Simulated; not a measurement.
Species: Ra. Configuration: [Rn] 7s(up 1, down 1). All-electron calculation, scalar-relativistic Kohn-Sham, r2SCAN, spin-polarised, spherical densities, finite nucleus; meta-GGA in the generalised Kohn-Sham scheme; Fermi nuclear charge, rms radius 5.7211 fm. Program: a radial shooting solver on a logarithmic mesh with Libxc functionals.

Normalised radial functions P(r) = r R(r), r in bohr:

r               6s       6p
0.0005687   0.0360   0.0006
0.0007894   0.0453   0.0011
0.001087    0.0561   0.0018
0.001509    0.0689   0.0031
0.002078    0.0826   0.0052
0.002885    0.0968   0.0087
0.003973    0.1083   0.0144
0.005515    0.1139   0.0238
0.007595    0.1074   0.0379
0.01054     0.0809   0.0591
0.01452     0.0296   0.0864
0.02016    -0.0477   0.1174
0.02776    -0.1289   0.1388
0.03853    -0.1724   0.1289
0.05349    -0.1160   0.0597
0.07367     0.0506  -0.0652
0.1023      0.2239  -0.1819
0.1408      0.1847  -0.1549
0.1955     -0.1265   0.0685
0.2692     -0.3423   0.2700
0.3737     -0.0549   0.1337
0.5147      0.4339  -0.2629
0.7145      0.3662  -0.4032
0.9839     -0.3280   0.0090
1.366      -0.8863   0.6005
1.881      -0.8061   0.8115
2.611      -0.3927   0.5862
3.625      -0.1021   0.2535
4.992      -0.0148   0.0712
6.929      -0.0009   0.0106
9.543      0.0000   0.0008
13.25      0.0000   0.0000

6s: eigenvalue -35.998 eV, 5 radial nodes at r = 0.0166, 0.0678, 0.174, 0.387, 0.859 bohr, <r> = 1.68 bohr, 90 % of the charge inside 2.41 bohr. 6p: eigenvalue -17.254 eV, 4 radial nodes at r = 0.0631, 0.180, 0.419, 0.979 bohr, <r> = 2.10 bohr, 90 % of the charge inside 3.04 bohr.

Cost: the calculation behind this took 0.36 s of wall time on one thread (processor not recorded).
